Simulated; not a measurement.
`C=C[CH2][GeH3]` + `N[SiH3]` → `[SiH3]N[CH2][GeH3]` + `C=C`  (substitution at a C–C bond)

Program: an electronic-structure code. Geometries: PBE0-D4/def2-TZVP. ΔE: electronic, gas phase. CCSD(T)/CBS is the MP2 limit (def2-TZVPP, def2-QZVPP) plus CCSD(T) − MP2 in def2-TZVPP, frozen cores. This one scheme is used for every species. For Ge outer-core shells are correlated without core-valence functions, which leaves a few kJ/mol of doubt a bond. Scalar relativity is left out up to krypton. One conformer a species, not always the lowest.

| species | CCSD(T)/CBS(def2) energy (Eh) |
| --- | --- |
| `C=C[CH2][GeH3]` | -2195.05349 |
| `N[SiH3]` | -346.80422 |
| `[SiH3]N[CH2][GeH3]` | -2463.35379 |
| `C=C` | -78.48111 |

(1) Work out ΔE.

Largest T1 diagnostic among the species: 0.011.

Answers

(1) ΔE = (-2463.35379) + (-78.48111) − (-2195.05349) − (-346.80422) = 0.02281 Eh = +59.9 kJ/mol.

At CCSD(T), def2-SVP lies −10.8 kJ/mol from the extrapolated value and def2-TZVPP −1.3 kJ/mol. Leaving LDA and LC-ωPBE aside and taking each functional with its dispersion term where it has one, the values, not all of them listed here, spread over 9.8 kJ/mol, from BLYP-D4 to B97M-V.

Wall times of runs on species here (6 to 13 atoms): LC-wPBE/def2-TZVPP single point (3 runs), 0.65 to 2.8 s each; PBE0-D4/def2-TZVP vibrational analysis (4 runs), 12 s to 2.3 min each. They ran on 2 to 4 threads of various AMD EPYC, Arm Neoverse and Intel Xeon processors (where recorded). Some hosts were shared, so the times are rough. The program was a development build.
